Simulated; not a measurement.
ZnMe(OMe) (C2H6OZn). Charge 0, multiplicity 1. Geometry PBE-D4/def2-SVP, basis def2-TZVP.

```xyz
10

Zn   -0.355    0.472   -0.201
C    -1.953    1.412    0.321
H    -2.674    0.727    0.811
H    -2.449    1.856   -0.566
H    -1.718    2.231    1.031
O     1.137   -0.288   -0.836
C     1.831   -1.356   -0.260
H     1.232   -2.300   -0.176
H     2.232   -1.143    0.765
H     2.717   -1.610   -0.890
```

```csv
run,HOMO (eV),LUMO (eV)
A,-8.59,0.43
B,-8.58,0.26
C,-5.90,-0.77
D,-9.93,1.61
E,-7.11,-0.34
F,-9.54,1.00
```

LC-ωPBE has ω = 0.4 bohr⁻¹.

The runs used BHLYP, CAM-B3LYP, LC-ωPBE, PBE0, r2SCAN, ωB97M-V. Estimate which is which.

A CAM-B3LYP (range-separated); B BHLYP (50 % exact exchange); C r2SCAN (0 % exact exchange); D LC-ωPBE (range-separated); E PBE0 (25 % exact exchange); F ωB97M-V (range-separated). Exact exchange lowers occupied and raises empty levels; among semilocal functionals meta-GGAs tend to open the gap a little, and such runs are hard to tell apart. The gap grows from 5.13 eV (r2SCAN) to 11.54 eV (LC-ωPBE).

Time and hardware: 6 timed runs behind this (inputs of 10 atoms) needed 1.9 to 5.5 s of wall time each (median 2.8 s), on 4 threads of Intel Xeon at 2.7 GHz. Of these: LC-wPBE/def2-TZVP single point, 1.9 s; wB97M-V/def2-TZVP single point, 5.5 s. This isn't a like-for-like benchmark. The hosts were shared, and the program was a development build.
